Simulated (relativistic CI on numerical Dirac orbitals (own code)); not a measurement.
# Energy levels of Cn12+

These numbers are calculated, not measured: Dirac-Coulomb-Breit CI, separate exchange-only KLI orbitals for each configuration, a model potential for QED, unscaled Slater integrals (own radial code, finite nucleus).

CI space (outside the closed core [Xe] 4f14 5d10): 5f14 6s2 6p6, 5f14 6s2 6p5 6d, 5f14 6s2 6p5 6f, 5f13 6s2 6p6 6d, 5f14 6s 6p6 6d, 5f14 6s2 6p5 7s, 5f13 6s2 6p6 5g, 5f13 6s2 6p6 7s, 5f14 6s2 6p5 6g, 5f14 6s2 6p5 7p, 5f14 6s 6p6 6f. Double excitations out of closed p, d and f shells are left out; levels of such configurations are missing from the list, as are those of other unlisted configurations, and high levels can miss mixing partners.

```tsv
No.	Configuration	Term	J	E (eV)	%	Next component (%)	jj configuration (%)
1	5f14 6s2 6p6	1S	0	0.000	100		closed (100)
2	5f14 6s2 6p5 6d	3P°	0	49.524	100		6p3/2^3 6d3/2 (100)
3	5f14 6s2 6p5 6d	3P°	1	51.148	75	25 3D°	6p3/2^3 6d3/2 (91)
4	5f14 6s2 6p5 6d	3F°	3	52.478	57	34 1F°	6p3/2^3 6d3/2 (99)
5	5f14 6s2 6p5 6d	3D°	2	52.942	55	18 3F°	6p3/2^3 6d3/2 (98)
6	5f14 6s2 6p5 6d	3F°	4	56.620	100		6p3/2^3 6d5/2 (100)
7	5f14 6s2 6p5 6d	1D°	2	57.514	51	39 3P°	6p3/2^3 6d5/2 (98)
8	5f14 6s2 6p5 6d	3D°	3	59.473	68	31 1F°	6p3/2^3 6d5/2 (100)
9	5f14 6s2 6p5 6d	1P°	1	64.321	55	30 3D°	6p3/2^3 6d5/2 (87)
10	5f14 6s2 6p5 7s	3P°	2	77.518	96	3 5f13 6s2 6p6 6d 3P°	6p3/2^3 7s (96)
11	5f14 6s2 6p5 7s	1P°	1	78.873	64	33 3P°	6p3/2^3 7s (98)
12	5f13 6s2 6p6 6d	3P°	2	81.266	68	23 3D°	5f7/2^7 6d3/2 (94)
13	5f13 6s2 6p6 6d	3H°	5	82.162	52	41 1H°	5f7/2^7 6d3/2 (99)
14	5f13 6s2 6p6 6d	3F°	3	83.052	42	42 3D°	5f7/2^7 6d3/2 (99)
15	5f13 6s2 6p6 6d	3G°	4	83.512	44	27 3F°	5f7/2^7 6d3/2 (99)
16	5f13 6s2 6p6 6d	3P°	1	87.354	67	31 3D°	5f7/2^7 6d5/2 (55)
17	5f13 6s2 6p6 6d	3H°	6	87.469	100		5f7/2^7 6d5/2 (100)
18	5f13 6s2 6p6 6d	1D°	2	87.831	39	22 3P°	5f7/2^7 6d5/2 (94)
19	5f13 6s2 6p6 6d	3H°	4	88.190	81	17 3F°	5f5/2^5 5f7/2^8 6d3/2 (85)
20	5f13 6s2 6p6 6d	3D°	3	88.926	49	30 1F°	5f7/2^7 6d5/2 (96)
21	5f13 6s2 6p6 6d	1D°	2	88.951	49	45 3F°	5f5/2^5 5f7/2^8 6d3/2 (96)
22	5f13 6s2 6p6 6d	3F°	4	89.072	47	45 1G°	5f7/2^7 6d5/2 (85)
23	5f13 6s2 6p6 6d	3G°	5	89.239	83	17 1H°	5f7/2^7 6d5/2 (99)
24	5f13 6s2 6p6 6d	3G°	3	90.128	59	39 1F°	5f5/2^5 5f7/2^8 6d3/2 (97)
25	5f13 6s2 6p6 6d	1P°	1	91.469	84	11 3D°	5f5/2^5 5f7/2^8 6d3/2 (56)
26	5f13 6s2 6p6 6d	3P°	0	92.429	100		5f5/2^5 5f7/2^8 6d5/2 (100)
27	5f14 6s2 6p5 7p	3P	1	93.571	48	34 3S	6p3/2^3 7p1/2 (100)
28	5f13 6s2 6p6 6d	3D°	1	93.775	58	32 3P°	5f5/2^5 5f7/2^8 6d5/2 (94)
29	5f14 6s2 6p5 7p	3D	2	93.880	50	34 1D	6p3/2^3 7p1/2 (100)
30	5f13 6s2 6p6 6d	3H°	5	94.162	48	42 1H°	5f5/2^5 5f7/2^8 6d5/2 (99)
31	5f13 6s2 6p6 6d	3D°	2	94.514	50	34 3F°	5f5/2^5 5f7/2^8 6d5/2 (99)
32	5f13 6s2 6p6 6d	3F°	3	95.219	47	24 3G°	5f5/2^5 5f7/2^8 6d5/2 (99)
33	5f13 6s2 6p6 6d	3G°	4	95.529	53	32 1G°	5f5/2^5 5f7/2^8 6d5/2 (99)
34	5f14 6s2 6p5 6d	3F°	2	103.982	72	21 1D°	6p1/2 6p3/2^4 6d3/2 (98)
35	5f14 6s2 6p5 6d	1P°	1	108.456	42	41 3D°	6p1/2 6p3/2^4 6d3/2 (94)
36	5f13 6s2 6p6 7s	3F°	4	109.068	100		5f7/2^7 7s (100)
37	5f13 6s2 6p6 7s	1F°	3	109.258	55	45 3F°	5f7/2^7 7s (100)
38	5f14 6s2 6p5 7p	3D	3	109.491	99	1 5f14 6s2 6p5 6f 3D	6p3/2^3 7p3/2 (99)
39	5f14 6s2 6p5 7p	1P	1	109.564	56	34 3S	6p3/2^3 7p3/2 (99)
40	5f14 6s2 6p5 6d	3P°	2	109.712	44	38 3D°	6p1/2 6p3/2^4 6d5/2 (99)
41	5f14 6s2 6p5 6d	3F°	3	110.270	42	34 1F°	6p1/2 6p3/2^4 6d5/2 (98)
42	5f14 6s2 6p5 7p	3P	2	110.579	67	33 1D	6p3/2^3 7p3/2 (100)
43	5f14 6s2 6p5 7p	1S	0	112.354	63	37 3P	6p3/2^3 7p3/2 (100)
44	5f14 6s2 6p5 6f	3D	1	113.021	98	1 5f14 6s 6p6 6d 3D	6p3/2^3 6f5/2 (98)
45	5f14 6s2 6p5 6f	3D	2	114.124	76	21 3F	6p3/2^3 6f5/2 (69)
46	5f14 6s2 6p5 6f	3G	4	114.694	55	42 1G	6p3/2^3 6f5/2 (100)
47	5f14 6s2 6p5 6f	3G	5	115.007	100		6p3/2^3 6f7/2 (100)
48	5f13 6s2 6p6 7s	3F°	2	115.386	100		5f5/2^5 5f7/2^8 7s (100)
49	5f14 6s2 6p5 6f	3F	3	115.408	59	31 3D	6p3/2^3 6f5/2 (60)
50	5f13 6s2 6p6 7s	3F°	3	115.572	54	45 1F°	5f5/2^5 5f7/2^8 7s (99)
51	5f14 6s2 6p5 6f	1F	3	115.878	65	18 3G	6p3/2^3 6f7/2 (60)
52	5f14 6s2 6p5 6f	3F	4	116.624	70	25 1G	6p3/2^3 6f7/2 (100)
53	5f14 6s2 6p5 6f	1D	2	117.107	63	34 3F	6p3/2^3 6f7/2 (69)
54	5f14 6s2 6p5 7s	3P°	0	130.240	100		6p1/2 6p3/2^4 7s (100)
55	5f14 6s2 6p5 7s	3P°	1	130.561	66	34 1P°	6p1/2 6p3/2^4 7s (100)
56	5f14 6s2 6p5 7p	3D	1	146.033	68	22 1P	6p1/2 6p3/2^4 7p1/2 (93)
57	5f14 6s2 6p5 7p	3P	0	148.336	63	37 1S	6p1/2 6p3/2^4 7p1/2 (100)
58	5f14 6s 6p6 6d	3D	1	150.026	93	5 5f14 6s2 6p5 7p 3D	6s 6d3/2 (93)
59	5f14 6s 6p6 6d	3D	2	150.117	74	24 1D	6s 6d3/2 (95)
60	5f14 6s 6p6 6d	3D	3	154.430	94	2 5f14 6s2 6p5 6f 3F	6s 6d5/2 (94)
61	5f14 6s 6p6 6d	1D	2	156.807	75	24 3D	6s 6d5/2 (96)
62	5f13 6s2 6p6 5g	3P°	0	159.143	100		5f7/2^7 5g7/2 (100)
63	5f13 6s2 6p6 5g	3P°	1	159.740	86	14 3D°	5f7/2^7 5g7/2 (84)
64	5f13 6s2 6p6 5g	3P°	2	160.489	55	26 3D°	5f7/2^7 5g9/2 (71)
65	5f13 6s2 6p6 5g	3K°	8	161.053	100		5f7/2^7 5g9/2 (100)
66	5f13 6s2 6p6 5g	3K°	7	161.471	55	45 1K°	5f7/2^7 5g7/2 (97)
67	5f13 6s2 6p6 5g	3F°	2	161.849	42	32 1D°	5f7/2^7 5g7/2 (71)
68	5f13 6s2 6p6 5g	3D°	3	162.010	48	44 3F°	5f7/2^7 5g7/2 (63)
69	5f14 6s2 6p5 7p	3P	1	162.472	51	28 3S	6p1/2 6p3/2^4 7p3/2 (100)
70	5f13 6s2 6p6 5g	3F°	4	162.481	69	14 3G°	5f7/2^7 5g9/2 (79)
```

Energies count from the lowest computed level; ° marks odd parity. Filled j subshells are mostly left out of the jj labels.

The mean weight of the leading LS term, summed over parents, in these 70 levels is 68 %, and that of the leading jj configuration (from the same eigenvectors) 93 %, so jj coupling describes them better and the LS labels are nominal.

At this charge transitions that keep the count of f electrons are usually good to a few per cent. Levels and lines within the n = 5 or 6 shells can be off by up to 10 % or somewhat more, and those that change n by about 2 %, since core polarisation is missing. Levels that differ in their count of f electrons can be misplaced by several ten thousand cm⁻¹, since the correlation energy of f electrons is missing or only estimated; rates across such gaps can be off by orders of magnitude.

LS names give the leading component of a level, which can be under half, so a name can repeat, a term be missing and a line seem to break the LS rules.

The run behind this needed 2.2 s on one thread of Arm Neoverse N1. The host was shared, so the time is rough.
